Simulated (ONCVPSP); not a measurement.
**How hard is this polonium ONCV potential?**

* Element: polonium
* Generator: ONCVPSP 4.0.1
* Type: optimised norm-conserving Vanderbilt (ONCV)
* Functional: LDA (Perdew-Wang 92)
* Relativity: scalar-relativistic
* Frozen core: [Xe] 4f14
* Valence charge: 16
* Reference configuration: 5d10 6s2 6p3.5 (charge +0.5)
* Partial waves: 6s: rc 1.45 bohr, ncon 3, nbas 7, qcut 4 1/bohr, local; 6p: rc 2.40 bohr, ncon 4, nbas 8, qcut 3.9 1/bohr, 2 projectors, debl 2.5 Ha; 5d: rc 1.45 bohr, ncon 4, nbas 9, qcut 12.1 1/bohr, 2 projectors, debl 0.9 Ha
* Local potential: the s channel
* Core correction: Teter function, fcfact 5, rcfact 1.1

In the d channel the program set the typed energies aside and used -1.376, 0.250 Ha.

Question: For each optimised wave give the share of its norm inside rc, the residual kinetic energy above qcut (Ha) and the cutoffs (Ha) for errors of 10, 1, 0.1 and 0.01 mHa per electron.

Answer:

| wave | norm inside rc | residual KE | 10 mHa | 1 mHa | 0.1 mHa | 0.01 mHa |
| --- | --- | --- | --- | --- | --- | --- |
| 6s | 0.173 | 1.4e-02 | 17.5 | 72.3 | 86.0 | 144.5 |
| 6p | 0.425 | 2.1e-04 | 3.5 | 6.3 | 11.1 | 32.6 |
| p projector 2 | 0.140 | 3.2e-03 | 6.8 | 9.2 | 25.2 | 41.1 |
| 5d | 0.773 | 6.6e-09 | 23.0 | 28.5 | 33.2 | 48.1 |
| d projector 2 | 0.058 | 1.2e-09 | 18.6 | 25.0 | 29.9 | 41.1 |

The occupied waves need 72 Ha and 86 Ha for 1 and 0.1 mHa.

Time and hardware: the ONCVPSP run behind this took 4.2 s on one thread (processor not recorded).
